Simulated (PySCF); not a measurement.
Members of one family of related compounds. The calculation used TDDFT CAM-B3LYP/def2-SVPD, vertical, gas phase, core orbitals frozen in the response in PySCF 2.14.0, density-fitted response routines. Geometries: PBE0-D3(BJ)/def2-SVP; one conformer of each isolated species. Triplets are in the Tamm–Dancoff approximation. Relativistic effects are left out although some hold elements past zinc.

Task: Rank by computed lowest triplet energy, lowest first.
A. `COC[SiH2][CH2][GeH3]`
B. `CB(C)[SiH2][CH2][GeH3]`
C. `[SiH2]([CH2][GeH3])NC(C)=O`
D. `O=C[SiH2][CH2][GeH3]`
E. `FC(F)=C(F)[SiH2][CH2][GeH3]`
F. `CN[SiH2][CH2][GeH3]`
G. `COC(=O)[SiH2][CH2][GeH3]`
H. `FC(F)[SiH2][CH2][GeH3]`

Result: D (2.58 eV), B (3.83 eV), E (4.14 eV), G (4.44 eV), C (5.16 eV), F (5.72 eV), A (6.96 eV), H (7.36 eV).

```
                     SMILES  T1 (eV)  HOMO (eV)  f (S1)  α (au)  first f ≥ 0.01 (nm)    S1 mainly
       O=C[SiH2][CH2][GeH3]     2.58      -8.54   0.000    85.6                  185    H→L (96%)
     CB(C)[SiH2][CH2][GeH3]     3.83      -8.74   0.009   111.1                  187    H→L (95%)
FC(F)=C(F)[SiH2][CH2][GeH3]     4.14      -8.90   0.005    96.8                  185  H→L+2 (45%)
   COC(=O)[SiH2][CH2][GeH3]     4.44      -9.19   0.003   101.5                  163    H→L (80%)
   CC(=O)N[SiH2][CH2][GeH3]     5.16      -9.07   0.001   104.9                  174  H→L+2 (70%)
        CN[SiH2][CH2][GeH3]     5.72      -8.09   0.003    92.4                  175    H→L (55%)
       COC[SiH2][CH2][GeH3]     6.96      -9.09   0.023   100.9                  173    H→L (65%)
     FC(F)[SiH2][CH2][GeH3]     7.36     -10.00   0.005    84.4                  156    H→L (43%)
```

H and L stand for HOMO and LUMO.


Time and hardware: 8 timed runs behind this (TDDFT CAM-B3LYP/def2-SVPD; inputs of 13 to 19 atoms) took 73 s to 8.7 min of wall time each (median 5.7 min), on one thread of various Arm Neoverse processors. The hosts were shared, so the times are rough.
